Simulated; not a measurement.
Hs3+, 105 electrons, occupied as [Rn] 5f14 6d3 7s1 7p1 (not the ground configuration). Calculated with a radial shooting solver on a logarithmic mesh with Libxc functionals: Dirac Kohn-Sham, LDA (Slater exchange, Perdew-Wang correlation), spin-unpolarised, spherical densities, finite nucleus; open shells fill j = l - 1/2 first; Fermi nuclear charge, rms radius 5.97 fm (estimated from 0.836 A^(1/3) + 0.57 fm).

Normalised radial functions P(r) = r R(r) (large component), r in bohr:

```
   r/bohr * 5f7/2 (the largest magnitude, 1.18, reaches the edge; | marks zero)
0.0007442                             *
 0.001025                             *
   0.0014                             *
 0.001928                             *
 0.002634                             *
 0.003628                             *
 0.004956                             *
 0.006825                             *
 0.009324                             *
  0.01284                             *
  0.01768                             *
  0.02416                             *
  0.03327                             |*
  0.04545                             |*
  0.06259                             |  *
   0.0855                             |      *
   0.1177                             |          *
   0.1609                             |              *
   0.2215                             |             *
   0.3026                             |  *
   0.4168               *             |
   0.5694   *                         |
   0.7841  *                          |
    1.071          *                  |
    1.475                    *        |
    2.015                          *  |
    2.775                            *|
    3.792                             *
    5.222                             *
    7.133                             *
    9.824                             *
```

5f7/2: eigenvalue -74.877 eV, 1 radial node at r = 0.324 bohr, <r> = 0.811 bohr, 90 % of the charge inside 1.24 bohr.

The run behind this took 0.3 s (wall time) on one thread (processor not recorded).
